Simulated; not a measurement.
Reactions of `CCOBO`.

Calculated with an electronic-structure code (gas phase, PBE0-D4/def2-TZVP geometries, no zero-point term in ΔE). CCSD(T)/CBS adds triple-zeta CCSD(T) − MP2 to the extrapolated MP2 energy (def2 sets, frozen cores). This one scheme is used for every species. Elements past krypton have def2 core potentials. For In, Sn outer-core shells are correlated without core-valence functions, which leaves a few kJ/mol of doubt a bond. Each species was taken in one conformer, which may not be the lowest.

**Question.** Order these by ΔE at CCSD(T)/CBS, lowest first. (Best estimate.)
A. `CCOBO` + `[CH3][Al]([SiH3])[SiH3]` → `[CH3][Al]([SiH3])[BH]O` + `CCO[SiH3]`
B. `CCOBO` + `[NH2][InH2]` → `C[NH][InH2]` + `COBO`
C. `CCOBO` + `O[SiH2]F` → `OB[SiH](O)F` + `CCO`
D. `CCOBO` + `[OH][SnH3]` → `CC[O][SnH3]` + `OBO`

**Answer.** D (+1.0 kJ/mol), B (+55.0 kJ/mol), A (+103.2 kJ/mol), C (+173.4 kJ/mol).

Largest T1 diagnostic: 0.016, for `C[NH][InH2]`.

Wall times of runs on species here: PBE0-D4/def2-TZVP vibrational analysis (11 runs), 21 s to 4.4 min each. They ran on 2 to 4 threads of various AMD EPYC, Arm Neoverse and Intel Xeon processors (where recorded), plus one NVIDIA H100 GPU for one of the runs. Some shared hosts and GPUs; development build.
